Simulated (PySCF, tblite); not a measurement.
Species: C4H13ClSSi2.
Z-matrix (Å and degrees, GFN2-xTB geometry), rows numbered from 1:
```
C 
C   1  1.5265
C   2  1.5263  1  110.33
Si  2  1.9008  1  111.47  3  -124.40
S   4  2.1455  2  108.37  1    61.93
C   5  1.8280  4   98.24  2  -180.00
Si  6  1.9023  5  109.32  4   179.87
Cl  7  2.0168  6  106.56  5  -179.90
H   1  1.0882  2  111.04  3  -177.95
H   1  1.0884  2  110.31  3    61.84
H   1  1.0894  2  110.51  3   -57.83
H   2  1.0949  1  108.12  3   118.01
H   3  1.0883  2  110.30  1   -61.89
H   3  1.0881  2  111.01  1   177.91
H   3  1.0893  2  110.52  1    57.81
H   4  1.4641  2  111.93  1   -56.04
H   4  1.4639  2  111.95  1   179.98
H   6  1.0890  5  107.61  4    58.05
H   6  1.0891  5  107.65  4   -58.22
H   7  1.4585  6  109.95  5    62.00
H   7  1.4586  6  109.98  5   -61.87
```

Computed with PBE0/pcSseg-1 in PySCF (dipole) on a GFN2-xTB geometry, gas phase.

Masses are those of the commonest isotopes; rigid-rotor values at the optimised geometry. The values belong to one conformer with, in the numbering `[CH3:1][CH:2]([CH3:3])[SiH2:4][S:5][CH2:6][SiH2:7][Cl:8]`, C1–C2–Si4–S5 62°, C2–Si4–S5–C6 180°, Si4–S5–C6–Si7 180°, S5–C6–Si7–Cl8 180°.

Question: What are A, B and C (cm⁻¹)?

Answer: Ia = 154.59, Ib = 1643.09, Ic = 1675.76 u·Å²; 505379 MHz·u·Å²/I gives 3269, 307.6 and 301.6 MHz, that is A = 0.10905, B = 0.01026, C = 0.01006 cm⁻¹.

Question: What kind of rotor is it?

Answer: A near-prolate asymmetric top: κ = (2 × 307.6 − 3269 − 301.6)/(3269 − 301.6) = -1.00.

Question: Is it planar, by Δ = Ic − Ia − Ib?

Answer: Not planar: Δ = Ic − Ia − Ib = -121.91 u·Å². For a rigid frame Δ = −2 Σ m c², so Σ m c² = 60.96 u·Å² lies off the ab plane: 23.28 from hydrogen and 37.68 from heavier atoms. The atom farthest from that plane is 2.15 Å away.

Question: Give the other two planar moments, Paa and Pbb, and the rms extents of the mass along the axes.

Answer: Paa = Σ m a² = (Ib + Ic − Ia)/2 = 1582.13 and Pbb = Σ m b² = (Ia + Ic − Ib)/2 = 93.63 u·Å². With the mass M = 184.00 u, the rms extents √(P/M) along a, b and c are 2.93, 0.71, 0.58 Å.

Question: List the rotational levels J(Ka,Kc) to J = 4 (cm⁻¹).

Answer: Above 0(0,0):
J = 1: 1(0,1) 0.0203, 1(1,1) 0.1191, 1(1,0) 0.1193
J = 2: 2(0,2) 0.0610, 2(1,2) 0.1595, 2(1,1) 0.1601, 2(2,1) 0.4565, 2(2,0) 0.4565
J = 3: 3(0,3) 0.1219, 3(1,3) 0.2202, 3(1,2) 0.2214, 3(2,2) 0.5175, 3(2,1) 0.5175, 3(3,1) 1.0119, 3(3,0) 1.0119
J = 4: 4(0,4) 0.2032, 4(1,4) 0.3011, 4(1,3) 0.3031, 4(2,3) 0.5987, 4(2,2) 0.5988, 4(3,2) 1.0932, 4(3,1) 1.0932, 4(4,1) 1.7854, 4(4,0) 1.7854

Question: Which types of transition are allowed, and where do some lines up to J = 4 fall?

Answer: The dipole components are |μa| = 1.91 D, |μb| = 0.62 D, |μc| = 0.00 D; the mirror of this Cs structure is the ab plane, so μc vanishes by symmetry and there are no c-type lines. The squared components, which scale the intensities, stand as 1.00 : 0.10 (a : b). Some lines, for components of 0.1 D or more:

```csv
type,branch,"J(Ka,Kc)",MHz,lower level (cm⁻¹)
a,R,"2(1,1) ← 1(1,0)",1224,0.119
a,R,"3(1,3) ← 2(1,2)",1818,0.160
a,R,"3(0,3) ← 2(0,2)",1827,0.061
a,R,"4(1,4) ← 3(1,3)",2425,0.220
a,R,"4(0,4) ← 3(0,3)",2437,0.122
a,R,"4(2,3) ← 3(2,2)",2437,0.517
a,R,"4(3,2) ← 3(3,1)",2437,1.012
a,R,"4(3,1) ← 3(3,0)",2437,1.012
a,R,"4(2,2) ← 3(2,1)",2437,0.517
a,R,"4(1,3) ← 3(1,2)",2449,0.221
b,Q,"4(1,3) ← 4(0,4)",2995,0.203
b,R,"1(1,1) ← 0(0,0)",3571,0.000
b,R,"4(1,4) ← 3(0,3)",5371,0.122
b,Q,"4(2,2) ← 4(1,3)",8864,0.303
b,Q,"3(2,1) ← 3(1,2)",8876,0.221
b,Q,"2(2,0) ← 2(1,1)",8885,0.160
b,Q,"2(2,1) ← 2(1,2)",8903,0.160
b,Q,"3(2,2) ← 3(1,3)",8912,0.220
b,Q,"4(2,3) ← 4(1,4)",8924,0.301
b,R,"2(2,0) ← 1(1,1)",10115,0.119
b,R,"3(2,2) ← 2(1,1)",10712,0.160
b,R,"4(2,2) ← 3(1,3)",11349,0.220
b,Q,"4(3,1) ← 4(2,2)",14823,0.599
b,Q,"4(3,2) ← 4(2,3)",14823,0.599
b,R,"3(3,1) ← 2(2,0)",16650,0.457
b,R,"4(3,1) ← 3(2,2)",17260,0.517
b,Q,"4(4,0) ← 4(3,1)",20752,1.093
b,R,"4(4,1) ← 3(3,0)",23189,1.012
```

Question: Estimate the classical rotational partition function at 10 K, 100 K and 200 K.

Answer: Point group Cs, symmetry number σ = 1; q = (√π/σ)·√((kT/h)³/(ABC)), k/h = 20836.6 MHz/K: 9680 at 10 K, 306000 at 100 K, 866000 at 200 K.

Its GFN2-xTB frequencies are all real (lowest 21 cm⁻¹). These are rigid-rotor constants of the computed structure; measured ground-state constants (B0) also hold zero-point vibration. A rigid rotor knows nothing of internal rotation, which can split or shift real lines. Quadrupole hyperfine structure (35Cl) is left out.

Wall-clock with 21 atoms in the input: PBE0/pcSseg-1 NMR shielding in PySCF, 51 s, on one thread of Arm Neoverse V2. The hosts were shared with other jobs.
